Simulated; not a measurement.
Trial structure: CH4Cl2Si (intended: SMILES C[SiH](Cl)Cl), torsions set: H5-C1-Si2-Cl3 = -120 deg; pre-relaxed with B3LYP (VWN5)/def2-TZVP. The geometry shown is the pre-relaxed one.

```xyz
8

C     -1.0352    -0.1253    -0.0758
Si     0.7909     0.1958     0.1353
Cl     1.7222    -1.4515     0.9632
Cl     1.6680     0.6016    -1.6902
H     -1.3262    -0.0400    -1.1234
H     -1.2975    -1.1235     0.2765
H     -1.6097     0.6037     0.5002
H      1.0876     1.3394     1.0142
```
Charge 0, spin multiplicity 1.

Level of theory: frozen-core MP2/def2-TZVP, restricted.

After 5 energy evaluations the energy has fallen by 0.13 kcal/mol and the intended bonds are there. The end point (Cs): first-order saddle, 174i cm⁻¹. The set torsions now read -120°. The lowest imaginary mode moves mainly H7, H5, H6. The symmetry of the start probably held the run here.
Followed downhill from there, the structure relaxes by a further 1.80 kcal/mol and now the bonds are those of the previous point (now against before: another conformation, Cl–Si–C–H torsions 60/180° against 0/120°). The end point (Cs): minimum. The set torsions now read -180°.

Final geometry:
```xyz
8

C     -1.0208    -0.1198    -0.0765
Si     0.7864     0.2146     0.1156
Cl     1.6357    -1.2325     1.2911
Cl     1.6928     0.1897    -1.7214
H     -1.4812     0.6442    -0.7061
H     -1.1796    -1.0946    -0.5400
H     -1.5116    -0.1137     0.8987
H      1.0784     1.5149     0.7350
```

Bonds are judged by distance (1.2 times the sum of covalent radii, 1.32 for bridging hydrogen, 1.5 where pieces are held stiffly; atoms across a flat four-ring of two O, N, S or halogen bridges, and doubly bridged s-block atoms, are not joined).
